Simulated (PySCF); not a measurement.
An unknown is described by computed data only.

Formula: C5H11ClSi2.

| Item | Value |
| --- | --- |
| NMR, other nuclei | isotropic shieldings of nuclei other than C and H, by class: 368 (1 Si), 405 (1 Si), 1014 (1 Cl) ppm [GIAO PBE0/pcSseg-1] |
| 1H NMR | chemical shifts (computed TMS as zero) by class: 6.65 (1 H), 6.52 (1 H), 6.07 (1 H), 5.84 (1 H), 4.42 (1 H), 3.40 (1 H), 0.84 (1 H), 0.66 (1 H), 0.30 (1 H), 0.16 (1 H), -0.35 (1 H) ppm [GIAO PBE0/pcSseg-1] |
| 13C NMR | chemical shifts (computed TMS as zero) by class: 148.1 (1 C), 141.9 (1 C), 8.2 (1 C), 4.1 (1 C), -8.8 (1 C) ppm [GIAO PBE0/pcSseg-1] |
| Rotational structure | rotational constants A, B, C: 1.796, 0.653, 0.525 GHz [GFN2-xTB] |
| Dipole | 2.77 D [PBE0/pcSseg-1] |

The electronic properties come from PySCF, for the isolated species, density fitting. Levels stand in brackets. Geometry: GFN2-xTB, one conformer, isolated molecule. NMR values are class means; diastereotopic atoms form classes of their own.

Task: What is the compound? Reason from the data.

Result: Numbering: `[CH2:1]=[CH:2][Si@H:3]([Cl:4])[SiH2:5][CH:6]1[CH2:7][CH2:8]1`. Its formula, C5H11ClSi2, gives 2 degrees of unsaturation: 1 ring and 1 π bond in the structure found. 5 carbons fall into 5 classes; from least to most shielded: alkene CH carbon [C2] (148.1 ppm), terminal =CH2 carbon [C1] (141.9 ppm), three-membered-ring carbon [C7] (8.2 ppm), three-membered-ring carbon [C8] (4.1 ppm), ring sp3 carbon bound to silicon [C6] (-8.8 ppm). Hydrogen classes from least to most shielded: 1 H on an alkene CH carbon, C2 (6.65 ppm), 1 H on a terminal =CH2 carbon, C1 (6.52 ppm), 1 H on a terminal =CH2 carbon, C1 (6.07 ppm), 1 H on a chlorine-bound silicon, Si3 (5.84 ppm), 1 H on an SiH2 silicon, Si5 (4.42 ppm), 1 H on an SiH2 silicon, Si5 (3.40 ppm), 1 H on a three-membered-ring carbon, C7 (0.84 ppm), 1 H on a three-membered-ring carbon, C8 (0.66 ppm), 1 H on a three-membered-ring carbon, C7 (0.30 ppm), 1 H on a three-membered-ring carbon, C8 (0.16 ppm), 1 H on an sp3 carbon bound to silicon, C6 (-0.35 ppm). The other shieldings belong to: 368 ppm, chlorine-bound silicon [Si3]; 405 ppm, SiH2 silicon [Si5]; 1014 ppm, silicon-bound chlorine [Cl4]. The optimised geometry has point group C1 and is an asymmetric top. Structure: `C=C[Si@H](Cl)[SiH2]C1CC1`. Computed isomers that give other values at the same levels: `[SiH3]C1=C[SiH2][C@H]1CCCl` (13C chemical shifts (computed TMS as zero) by class: 182.3 (1 C), 158.3 (1 C), 51.8 (1 C), 40.5 (1 C), 39.9 (1 C) ppm); `CC1=C[SiH2][C@H]1C[SiH2]Cl` (13C chemical shifts (computed TMS as zero) by class: 179.9 (1 C), 132.2 (1 C), 30.5 (1 C), 23.3 (1 C), 22.0 (1 C) ppm); `CC1=C[SiH2][C@@H]1[SiH2]CCl` (13C chemical shifts (computed TMS as zero) by class: 175.3 (1 C), 130.1 (1 C), 28.8 (1 C), 26.4 (1 C), 21.9 (1 C) ppm). The assignments are read from this structure; whether some other isomer fits the data as well wasn't checked. The mirror image fits equally.

Conformer computed: `[CH2:1]=[CH:2][Si@H:3]([Cl:4])[SiH2:5][CH:6]1[CH2:7][CH2:8]1`: C1–C2–Si3–Cl4 172°, C2–Si3–Si5–C6 -60°, Si3–Si5–C6–C7 -139°.

Time and hardware: 4 timed runs behind this (PBE0/pcSseg-1 NMR shielding; inputs of 19 atoms) needed 68 s to 2 min of wall time each, on one thread of Arm Neoverse N1 or Intel Xeon at 2.7 GHz. The hosts were shared with other jobs.
